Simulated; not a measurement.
All-electron atom: neutral livermorium in [Rn] 5f14 6d10 7s2 7p4 (a chosen configuration; the ground configuration is not known). Method: scalar-relativistic Kohn-Sham, LDA (Slater exchange, Perdew-Wang correlation), spin-polarised, spherical densities, point nucleus; open shells are filled with parallel spins first (spin-orbit coupling, left out, can overturn this in heavy ions); computed with a radial shooting solver on a logarithmic mesh with Libxc functionals.

Normalised radial functions P(r) = r R(r), r in bohr:

r,7s down,7p up
0.0005966,0.0622,0.0011
0.0007001,0.0664,0.0014
0.0008216,0.0707,0.0018
0.0009642,0.0749,0.0022
0.001131,0.0790,0.0028
0.001328,0.0828,0.0036
0.001558,0.0861,0.0046
0.001829,0.0887,0.0058
0.002146,0.0903,0.0073
0.002518,0.0907,0.0091
0.002955,0.0894,0.0115
0.003468,0.0860,0.0143
0.00407,0.0801,0.0179
0.004776,0.0712,0.0221
0.00556,0.0596,0.0269
0.006524,0.0437,0.0328
0.007656,0.0239,0.0397
0.008985,0.0005,0.0473
0.01054,-0.0259,0.0554
0.01237,-0.0538,0.0637
0.01452,-0.0812,0.0713
0.01704,-0.1047,0.0773
0.02,-0.1206,0.0801
0.02347,-0.1243,0.0780
0.02754,-0.1116,0.0692
0.03232,-0.0799,0.0522
0.03792,-0.0293,0.0262
0.0445,0.0348,-0.0075
0.05222,0.1015,-0.0452
0.06129,0.1538,-0.0803
0.07192,0.1725,-0.1033
0.0844,0.1422,-0.1043
0.09904,0.0597,-0.0763
0.1162,-0.0578,-0.0200
0.1364,-0.1718,0.0524
0.1601,-0.2316,0.1171
0.1878,-0.1962,0.1454
0.2204,-0.0607,0.1158
0.2587,0.1280,0.0288
0.3035,0.2815,-0.0866
0.3562,0.3094,-0.1790
0.418,0.1724,-0.1976
0.4906,-0.0830,-0.1200
0.5757,-0.3386,0.0308
0.6756,-0.4631,0.1936
0.7928,-0.3809,0.2969
0.9229,-0.1252,0.2949
1.083,0.2407,0.1791
1.271,0.5840,-0.0216
1.492,0.8061,-0.2520
1.75,0.8667,-0.4566
2.054,0.7852,-0.5963
2.41,0.6179,-0.6546
2.829,0.4273,-0.6355
3.319,0.2602,-0.5569
3.895,0.1388,-0.4434
4.571,0.0640,-0.3204
5.364,0.0250,-0.2087
6.295,0.0081,-0.1213
7.387,0.0021,-0.0620
8.669,0.0004,-0.0275
10.17,0.0001,-0.0104

7s down: eigenvalue -21.878 eV, 6 radial nodes at r = 0.00901, 0.0409, 0.108, 0.232, 0.468, 0.977 bohr, <r> = 1.93 bohr, 90 % of the charge inside 2.77 bohr. 7p up: eigenvalue -5.759 eV, 5 radial nodes at r = 0.0431, 0.122, 0.270, 0.559, 1.25 bohr, <r> = 3.02 bohr, 90 % of the charge inside 4.49 bohr.

Time and hardware: the run behind this took 0.41 s (wall time) on one thread of Arm Neoverse V2. The host was shared, so the time is rough.
